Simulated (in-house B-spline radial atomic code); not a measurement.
Ionisation energies along the 57-electron series, configuration [Kr] 4d10 4f11, as differences of self-consistent energies. NIST's values go from ground level to ground level; the uncertainty of those that are theory runs from under 0.1 % in few-electron ions to several per cent in heavy many-electron ones. Computed with a B-spline radial code for spherical atoms: non-relativistic Hartree-Fock, average of the configuration, point nuclei.

This level leaves out relativity, spin-orbit splitting included, which matters for heavy ions.

| ion | configuration after | ionisation energy (eV) | IE/(q+1)² (eV) | -ε less Coulomb ΔSCF (eV) | tabulated value (eV) | tabulated kind | computed minus tabulated (eV) |
| --- | --- | --- | --- | --- | --- | --- | --- |
| Hf15+ | [Kr] 4d10 4f10 | 344.4 | 1.3454 | 3.6674 | 359 | tabulated theory | -14.6 |
| Ta16+ | [Kr] 4d10 4f10 | 385.4 | 1.3337 | 3.6748 | 396 | tabulated theory | -10.6 |
| W17+ | [Kr] 4d10 4f10 | ? | ? | ? | ? | semi-empirical | ? |
| Re18+ | [Kr] 4d10 4f10 | 473.2 | 1.3107 | 3.6932 | 476 | tabulated theory | -2.8 |
| Os19+ | [Kr] 4d10 4f10 | 519.8 | 1.2996 | 3.7034 | 520 | tabulated theory | -0.2 |
| Ir20+ | [Kr] 4d10 4f10 | 568.3 | 1.2888 | 3.7139 | 560 | tabulated theory | 8.3 |
| Pt21+ | [Kr] 4d10 4f10 | ? | ? | ? | ? | tabulated theory | ? |
| Au22+ | [Kr] 4d10 4f10 | 670.9 | 1.2682 | 3.7351 | 650 | tabulated theory | 20.9 |
| Hg23+ | [Kr] 4d10 4f10 | 724.8 | 1.2584 | 3.7457 | 710 | tabulated theory | 14.8 |
| Tl24+ | [Kr] 4d10 4f10 | 780.6 | 1.249 | 3.7561 | 760 | tabulated theory | 20.6 |
| Pb25+ | [Kr] 4d10 4f10 | 838.2 | 1.24 | 3.7663 | 810 | tabulated theory | 28.2 |
| Bi26+ | [Kr] 4d10 4f10 | 897.6 | 1.2313 | 3.7763 | 870 | tabulated theory | 27.6 |
| Po27+ | [Kr] 4d10 4f10 | ? | ? | ? | ? | tabulated theory | ? |
| At28+ | [Kr] 4d10 4f10 | 1021.7 | 1.2148 | 3.7956 | 990 | tabulated theory | 31.7 |
| Rn29+ | [Kr] 4d10 4f10 | 1086.4 | 1.2071 | 3.8048 | 1050 | tabulated theory | 36.4 |
| Fr30+ | [Kr] 4d10 4f10 | 1152.8 | 1.1996 | 3.8139 | 1110 | tabulated theory | 42.8 |
| Ra31+ | [Kr] 4d10 4f10 | 1221.1 | 1.1924 | 3.8226 | 1180 | tabulated theory | 41.1 |

Task: Fill in the row of W17+.

Result: ionisation energy (eV): 428.4; IE/(q+1)² (eV): 1.3221; -ε less Coulomb ΔSCF (eV): 3.6836; tabulated value (eV): 420.7; computed minus tabulated (eV): 7.7.

Task: Fill in the row of Pt21+.

Result: ionisation energy (eV): 618.7; IE/(q+1)² (eV): 1.2783; -ε less Coulomb ΔSCF (eV): 3.7245; tabulated value (eV): 610; computed minus tabulated (eV): 8.7.

Task: Fill in the row of Po27+.

Result: ionisation energy (eV): 958.7; IE/(q+1)² (eV): 1.2229; -ε less Coulomb ΔSCF (eV): 3.7861; tabulated value (eV): 930; computed minus tabulated (eV): 28.7.

Cost: 34 timed runs behind this took 0.06 to 0.31 s of wall time each (median 0.1 s), on one thread (processor not recorded).
